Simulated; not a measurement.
Cu(CNMe)(SMe) (C3H6CuNS). Charge 0, multiplicity 1. Geometry r2SCAN-D4/def2-SVP, basis def2-TZVP.

```json
{"run": "A", "HOMO (eV)": "-5.16", "LUMO (eV)": "-1.18"}
{"run": "B", "HOMO (eV)": "-4.41", "LUMO (eV)": "-1.88"}
{"run": "C", "HOMO (eV)": "-7.25", "LUMO (eV)": "0.86"}
{"run": "D", "HOMO (eV)": "-6.39", "LUMO (eV)": "-0.11"}
{"run": "E", "HOMO (eV)": "-4.23", "LUMO (eV)": "-2.04"}
{"run": "F", "HOMO (eV)": "-6.02", "LUMO (eV)": "-0.19"}
```

No other spin state of charge 0 was run. Another isomer (singlet) lies 0.60 eV lower at PBE0-D4/def2-TZVP; other spin states weren't run for this one.

Problem. The runs used BHLYP, CAM-B3LYP, PBE, PBE0, r2SCAN, ωB97M-V. Estimate which is which.

Solution. A PBE0 (25 % exact exchange); B r2SCAN (0 % exact exchange); C ωB97M-V (range-separated); D CAM-B3LYP (range-separated); E PBE (0 % exact exchange); F BHLYP (50 % exact exchange). Exact exchange lowers occupied and raises empty levels; among semilocal functionals meta-GGAs tend to open the gap a little, and such runs are hard to tell apart. The gap grows from 2.18 eV (PBE) to 8.10 eV (ωB97M-V).

Cost: 6 timed runs behind this (inputs of 12 atoms) needed 3.7 to 14 s of wall time each (median 6 s), on 4 threads of Arm Neoverse V1. Among them: PBE0-D4/def2-TZVP single point, 5.5 s; wB97M-V/def2-TZVP single point, 14 s. This isn't a like-for-like benchmark. The hosts were shared, so the times are rough. The program was a development build.
